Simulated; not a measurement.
One composition, many first guesses: [Cl5Si2]+. Multiplicity 1 throughout.

Start A:

```xyz
7

Cl     2.0268    -2.0595     0.1400
Si     1.3058    -0.2424     0.0103
Cl     2.5920     1.2323    -0.0474
Si    -1.0789     0.1902    -0.0268
Cl    -1.7680    -0.5454     1.6954
Cl    -1.2681     2.1734    -0.1439
Cl    -1.8095    -0.7486    -1.6275
```
Charge +1, spin multiplicity 1.

Level of theory: PBE0/def2-TZVP, restricted.

```
                                     start                                                                                                                                                           first stationary point  final structure  point group; torsions Cl1-Si2-Si4-Cl5 (°)  ΔE (kcal/mol)
-  ---------------------------------------  -------------------------------------------------------------------------------------------------------------------------------------------------------------------------------  ---------------  -----------------------------------------  -------------
A   torsions set: Cl1-Si2-Si4-Cl5 = 60 deg                                                                                                                                                                very flat minimum       same bonds                                     Cs; 60            0.0
B  torsions set: Cl1-Si2-Si4-Cl5 = 180 deg                                                                                                                                                                very flat minimum       same bonds                                   Cs; -180            0.0
C  torsions set: Cl1-Si2-Si4-Cl5 = 120 deg                                                                                                                                                                very flat minimum       same bonds                                    Cs; 121            0.0
D   torsions set: Cl1-Si2-Si4-Cl5 = 90 deg                                                                                                                                                                very flat minimum       same bonds                                     Cs; 89            0.0
E    flat 2D drawing taken as the geometry  saddle of order 1 or more (C2v; mode on Cl/Si; against the end: Si–Si 2.56 against 2.39 Å; Cl–Si 1.99/2.02/2.04 against 1.97/2.00 Å; sorted bond angles differing by up to 58°)       same bonds                                    Cs; -88            0.0
F  torsions set: Cl1-Si2-Si4-Cl5 = -60 deg                                                                                                                                                                very flat minimum       same bonds                                    Cs; -59            0.0
G  reference geometry (rough xTB geometry)                                                                                                                                                                very flat minimum       same bonds                                     C1; 67            0.0
```

A symmetric start tends to keep its symmetry and may stop on a saddle point; such points were followed down their imaginary modes. ΔE is the electronic energy of the final structure above the lowest one found. Bonds are judged by distance (1.2 times the sum of covalent radii, 1.32 for bridging hydrogen, 1.5 where pieces are held stiffly; atoms across a flat four-ring of two O, N, S or halogen bridges, and doubly bridged s-block atoms, are not joined). These are local relaxations, not a global search.
